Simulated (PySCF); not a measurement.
Fill in the blanks.

Compound: RuCp(CO)2(SMe), C8H8O2RuS (singlet state).
SMILES: `C[S][Ru+]1234(<-[C-]#[O+])(<-[C-]#[O+])<-[cH]5[cH]->1[cH]->2[cH-]->3[cH]->45`

```json
{"property": "point group", "level": "PBE0-D3(BJ)/def2-SVP", "value": "?"}
{"property": "rotational constants A, B, C", "level": "PBE0-D3(BJ)/def2-SVP", "value": "0.853, 0.707, 0.619 GHz"}
{"property": "dipole moment", "level": "PBE0/def2-SVPD", "value": "4.78 D"}
{"property": "HOMO energy", "level": "PBE0/def2-SVPD", "value": "-5.57 eV"}
{"property": "LUMO energy", "level": "PBE0/def2-SVPD", "value": "-1.20 eV"}
{"property": "lowest singlet excitation", "level": "TDDFT PBE0/def2-SVPD", "value": "2.84 eV (437 nm, f = 0.001)"}
{"property": "strongest line among the 10 lowest singlet transitions", "level": "TDDFT PBE0/def2-SVPD", "value": "?"}
{"property": "lowest triplet excitation (Tamm–Dancoff)", "level": "TDA PBE0/def2-SVPD", "value": "2.43 eV"}
{"property": "static isotropic polarisability", "level": "PBE0/def2-SVPD", "value": "148.4 au"}
{"property": "13C chemical shifts (computed TMS as zero) by class", "level": "GIAO B3LYP/pcSseg-1 (def2-TZVP on Ru)", "value": "224.5 (2 C), 93.9 (5 C), 25.3 (1 C) ppm"}
{"property": "1H chemical shifts (computed TMS as zero) by class", "level": "GIAO B3LYP/pcSseg-1 (def2-TZVP on Ru)", "value": "?"}
```

Gas-phase values; electronic properties from PySCF, density fitting. Isolated species at its PBE0-D3(BJ)/def2-SVP geometry, gas phase. Atoms past krypton carry effective core potentials; spin–orbit coupling is left out. Atoms bound to Ru lack the heavy atom's spin–orbit term in their shielding, so their NMR values are less reliable. NMR classes are plain means over equivalent atoms (diastereotopic ones count apart unless rotation or inversion swaps them), as if these changed places fast; in this geometry the members of some classes differ.

Give the 1H chemical shifts (computed TMS as zero) by class.

5.05 (5 H), 1.72 (3 H) ppm.

Give the strongest line among the 10 lowest singlet transitions.

S9 at 4.63 eV (268 nm, f = 0.041).

Give the point group.

C1.

The polarisability is 21.99 Å³ as a volume (1 au = 0.148185 Å³). 1 of the 10 computed singlets lies in the visible range (750 to 380 nm, 1.65 to 3.26 eV), with an oscillator strength of 0.001. The vertical singlet–triplet gap S1 − T1 is 0.41 eV (TDDFT singlet less Tamm–Dancoff triplet; S1: HOMO→LUMO, weight 0.97; T1: HOMO→LUMO, weight 0.95). With B = h/(8π²I), that is 505.379 GHz u Å² over I, the principal moments of inertia are 592.6, 715.3 and 816.8 u Å² (most abundant isotopes); the inertial defect Ic − Ia − Ib is -491.1 u Å² (zero for a rigid planar frame, negative otherwise). The rotational constants make it an asymmetric top with κ = (2B − A − C)/(A − C) = -0.2, nearer the prolate limit (−1).

For the NMR shielding job (B3LYP/pcSseg-1 (def2-TZVP on Ru)), on 2 threads of an Intel Xeon 6975P-C, shared host with 192 logical CPUs at a one-minute load of 28, this took 36 s wall, 84 s CPU and 2.2 GiB of memory at its peak.
